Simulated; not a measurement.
The numbers below are computed, except where a source is named.
Ionisation ladder of cobalt, from Co I to Co XXII. Each ion is in the ground configuration listed by NIST, and IE = E(next ion) - E(this ion). Code: a radial shooting solver on a logarithmic mesh with Libxc functionals. Model: Dirac Kohn-Sham, BLYP, spin-unpolarised, spherical densities, finite nucleus; open shells fill j = l - 1/2 first; Fermi nuclear charge, rms radius 3.7875 fm.

\begin{tabular}{lrrrrrrrrr}
species & configuration & E (hartree) & IE, Delta-SCF (eV) & -e(HOMO) (eV) & HOMO & <r> HOMO (bohr) & IE, NIST (eV) & kind & error (eV) \\ \hline
Co I & [Ar] 3d7 4s2 & -1393.51962 & 6.719 & 5.412 & 4s1/2 & 2.89 & 7.881 & exp. & -1.162 \\
Co II & [Ar] 3d8 & -1393.27269 & 19.290 & 12.211 & 3d5/2 & 1.15 & 17.084 & exp. & +2.206 \\
Co III & [Ar] 3d7 & -1392.56378 & 35.758 & 26.981 & 3d5/2 & 1.03 & 33.5 & semi-emp. & +2.258 \\
Co IV & [Ar] 3d6 & -1391.24971 & 55.184 & 45.023 & 3d5/2 & 0.945 & 51.3 & semi-emp. & +3.914 \\
Co V & [Ar] 3d5 & -1389.22173 & 77.116 & 65.761 & 3d5/2 & 0.882 & 79.5 & semi-emp. & -2.384 \\
Co VI & [Ar] 3d4 & -1386.38778 & 101.56 & 89.110 & 3d3/2 & 0.829 & 102.0 & semi-emp. & -0.4 \\
Co VII & [Ar] 3d3 & -1382.65541 & 127.80 & 114.35 & 3d3/2 & 0.788 & 128.9 & semi-emp. & -1.1 \\
Co VIII & [Ar] 3d2 & -1377.95892 & 155.93 & 141.56 & 3d3/2 & 0.752 & 158 & semi-emp. & -1.9 \\
Co IX & [Ar] 3d1 & -1372.22849 & 185.87 & 170.61 & 3d3/2 & 0.721 & 186.1 & exp. & -0.3 \\
Co X & [Ar] & -1365.39804 & 275.41 & 260.01 & 3p3/2 & 0.716 & 275.4 & semi-emp. & 0.0 \\
Co XI & [Ne] 3s2 3p5 & -1355.27677 & 306.80 & 290.96 & 3p3/2 & 0.702 & 305.3 & semi-emp. & +1.5 \\
Co XII & [Ne] 3s2 3p4 & -1344.00223 & 339.01 & 322.77 & 3p3/2 & 0.688 & 336.1 & semi-emp. & +2.9 \\
Co XIII & [Ne] 3s2 3p3 & -1331.54387 & 371.99 & 355.38 & 3p3/2 & 0.676 & 379 & semi-emp. & -6.5 \\
Co XIV & [Ne] 3s2 3p2 & -1317.87335 & 408.75 & 391.67 & 3p1/2 & 0.659 & 410 & semi-emp. & -1.3 \\
Co XV & [Ne] 3s2 3p1 & -1302.85211 & 443.27 & 425.92 & 3p1/2 & 0.647 & 441 & semi-emp. & +2.2 \\
Co XVI & [Ne] 3s2 & -1286.56231 & 513.49 & 496.48 & 3s1/2 & 0.648 & 512.0 & semi-emp. & +1.5 \\
Co XVII & [Ne] 3s1 & -1267.69194 & 547.45 & 530.45 & 3s1/2 & 0.639 & 546.59 & semi-emp. & +0.9 \\
Co XVIII & [Ne] & -1247.57335 & 1400.1 & 1349.1 & 2p3/2 & 0.221 & 1397.2 & exp. & +2.9 \\
Co XIX & [He] 2s2 2p5 & -1196.11998 & 1503.8 & 1451.5 & 2p3/2 & 0.217 & 1505 & exp. & -0.7 \\
Co XX & [He] 2s2 2p4 & -1140.85641 & 1609.9 & 1556.5 & 2p3/2 & 0.213 & 1606 & semi-emp. & +3.9 \\
Co XXI & [He] 2s2 2p3 & -1081.69298 & 1718.3 & 1663.7 & 2p3/2 & 0.210 & 1724 & semi-emp. & -5.7 \\
Co XXII & [He] 2s2 2p2 & -1018.54703 & 1847.4 & 1791.2 & 2p1/2 & 0.203 & 1844 & semi-emp. & +3.4 \\
\end{tabular}

Reference values: NIST Atomic Spectra Database (exp. = measured, semi-emp. = semi-empirical, theory = theoretical value adopted there). Errors are taken from the NIST values before rounding. The ionisation energy per charge of the ion left behind rises most, in proportion, at Co XVIII ([Ne]), from 32.203 to 77.784 eV. Against the entries that are not theoretical the mean signed error is +0.3 % and the largest -14.7 %. Spin polarisation and multiplet splitting are left out, so open shells lie too high by an amount that depends on their filling.

Beside tabulated values, note that spin-unpolarised runs miss the spin-polarisation part of the exchange energy of open shells.

Timing: 23 timed runs behind this took 0.04 to 0.11 s of wall time each (median 0.07 s), on one thread (processor not recorded).
